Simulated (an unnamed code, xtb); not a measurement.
One start, two levels: C3H9Ge (intended: SMILES C[CH][CH2][GeH3]), bond Ge4-H13 stretched by 0.9 A.

```xyz
13

C     -1.0603     1.2321    -1.0732
C      0.3183     0.7513    -0.8316
C      0.7344     0.3569     0.5064
Ge     0.3857    -1.6105     0.8572
H     -1.2053     1.5206    -2.1113
H     -1.2901     2.0910    -0.4357
H     -1.7982     0.4571    -0.8255
H      0.9602     0.5343    -1.6700
H      1.8041     0.4981     0.6644
H      0.1891     0.9113     1.2709
H      1.2904    -2.4665     0.0308
H     -1.0082    -1.9948     0.4717
H      0.6798    -2.2803     3.1456
```
Charge 0, spin multiplicity 2.

With GFN2-xTB as run in xtb the first stationary point (first-order saddle, 36i cm⁻¹; C1) lies 33.4 kcal/mol below the start; after following the imaginary mode down by a further 0.02 kcal/mol, the intended bonds are there; point group C1.

Question: What does PBE0/def2-TZVP, unrestricted in the unnamed code give from the same start?

Answer: The same connectivity: the first stationary point (minimum) lies 50.0 kcal/mol below the start; the intended bonds are there; point group C1.
Bond lengths (Å): C1–C2 1.483, C1–H5 1.092, C1–H6 1.096, C1–H7 1.101, C2–C3 1.470, C2–H8 1.085, C3–Ge4 1.989, C3–H9 1.093, C3–H10 1.095, Ge4–H11 1.539, Ge4–H12 1.540, Ge4–H13 1.543; angles (°): C2–C1–H5 111.7, C2–C1–H6 111.4, C2–C1–H7 112.4, H5–C1–H6 108.1, H5–C1–H7 106.8, H6–C1–H7 106.1, C1–C2–C3 121.6, C1–C2–H8 118.8, C3–C2–H8 118.2, C2–C3–Ge4 112.1, C2–C3–H9 112.3, C2–C3–H10 111.9, Ge4–C3–H9 105.7, Ge4–C3–H10 106.4 (the first ones only). GFN2-xTB: This xTB method has no spin polarisation; the multiplicity only sets the occupations.
PBE0: Another start of this set ends 18.4 kcal/mol lower at this level (C[CH2][GeH][CH3]; C1).
PBE0: <S²> = 0.76. Bonds are judged by distance (1.2 times the sum of covalent radii, 1.32 for bridging hydrogen, 1.5 where pieces are held stiffly; atoms across a flat four-ring of two O, N, S or halogen bridges, and doubly bridged s-block atoms, are not joined).
